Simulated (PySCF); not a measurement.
Isomers of C3H8OSi. Computed with TDDFT CAM-B3LYP/def2-SVPD, vertical, gas phase, core orbitals frozen in the response (PySCF). Geometries: GFN2-xTB; one conformer of each isolated species. Triplets are in the Tamm–Dancoff approximation. 'Strongest' means the level of largest summed f among the lowest 8 singlets; it needn't be the same kind of state in each.

Task: Rank by computed lowest triplet energy, lowest first.
A. `C=C(C)O[SiH3]`
B. `CC([SiH2]O)=C`
C. `CCC(=O)[SiH3]`
D. `O[SiH]1CCC1`

Result: C (2.86 eV), B (4.30 eV), A (4.45 eV), D (6.56 eV).

| SMILES | T1 (eV) | gap (eV) | f (S1) | S1 (eV) | f (strongest) | S1 mainly |
| --- | --- | --- | --- | --- | --- | --- |
| CCC(=O)[SiH3] | 2.86 | 8.24 | 0.001 | 3.50 | 0.09 | H→L (96%) |
| C=C(C)[SiH2]O | 4.30 | 9.75 | 0.006 | 6.75 | 0.35 | H-1→L+1 (76%) |
| C=C(C)O[SiH3] | 4.45 | 9.27 | 0.009 | 6.26 | 0.29 | H→L (95%) |
| O[SiH]1CCC1 | 6.56 | 9.85 | 0.008 | 6.81 | 0.05 | H→L (83%) |

H and L stand for HOMO and LUMO.

Run times: 4 timed runs behind this (TDDFT CAM-B3LYP/def2-SVPD; inputs of 13 atoms) needed 27 to 65 s of wall time each, on one thread of Arm Neoverse V2 or Intel Xeon at 2.5 GHz. The hosts were shared with other jobs.
